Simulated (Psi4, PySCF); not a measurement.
Intermolecular potential of C2H4 ··· CHF3 (SMILES C=C and FC(F)F). Monomers: optimised at B3LYP-D3(BJ) (def2-TZVP), held rigid. Orientation: lowest of the rigid-body minima from ten starts at GFN2-xTB. R is the distance of the centres of mass, along which the second monomer moves.

Geometry at R = 3.91 Å (first 6 atoms: monomer A):
```
11

C     -0.6111    -0.2416     0.0826
C      0.6111     0.2416    -0.0826
H     -1.4150    -0.0047    -0.6038
H     -0.8587    -0.8940     0.9112
H      0.8586     0.8939    -0.9112
H      1.4150     0.0047     0.6038
F     -2.2515     3.2187     1.4209
C     -1.0156     2.8736     1.8076
F     -0.1886     3.8961     1.5494
F     -1.0276     2.6595     3.1306
H     -0.6885     1.9770     1.2805
```

Levels: HF/aug-cc-pVDZ, counterpoise-corrected (Psi4); RKS-B3LYP/6-31G* = restricted B3LYP/6-31G*, spherical d, no counterpoise correction in PySCF 2.14.0; PBE/def2-TZVP, counterpoise-corrected (Psi4); SAPT0/jun-cc-pVDZ, frozen core (Psi4); SCS-MP2/aug-cc-pVDZ = DF-SCS-MP2/aug-cc-pVDZ, frozen core, counterpoise-corrected run with Psi4 1.11.

Interaction energies in kcal/mol (negative: bound); R is the distance of the centres of mass, d the C1···H11 distance.

```
R / Å  d / Å  HF/aug-cc-pVDZ  RKS-B3LYP/6-31G*  PBE/def2-TZVP  SAPT0/jun-cc-pVDZ  SCS-MP2/aug-cc-pVDZ
-----  -----  --------------  ----------------  -------------  -----------------  -------------------
3.34    1.98           12.00              8.28           7.62               6.89                 9.03
3.51    2.14            6.35              3.51           3.27               2.77                 4.18
3.70    2.32            2.69              0.59           0.65               0.22                 1.17
3.91    2.52            0.55             -0.95          -0.70              -1.14                -0.46
4.14    2.74           -0.53             -1.55          -1.22              -1.68                -1.16
4.30    2.90           -0.85             -1.64          -1.30              -1.74                -1.30
4.62    3.21           -1.01             -1.47          -1.16              -1.55                -1.22
4.94    3.53           -0.91             -1.12          -0.92              -1.24                -0.99
5.45    4.03           -0.65             -0.59          -0.58              -0.81                -0.65
6.10    4.67           -0.40             -0.25          -0.32              -0.48                -0.37
7.09    5.65           -0.20             -0.12          -0.14              -0.23                -0.18
8.42    6.97           -0.09             -0.06          -0.06              -0.11                -0.08
```

Lowest grid point: HF/aug-cc-pVDZ -1.01 kcal/mol at R = 4.62 Å; RKS-B3LYP/6-31G* -1.64 kcal/mol at R = 4.30 Å; PBE/def2-TZVP -1.30 kcal/mol at R = 4.30 Å; SAPT0/jun-cc-pVDZ -1.74 kcal/mol at R = 4.30 Å; SCS-MP2/aug-cc-pVDZ -1.30 kcal/mol at R = 4.30 Å.
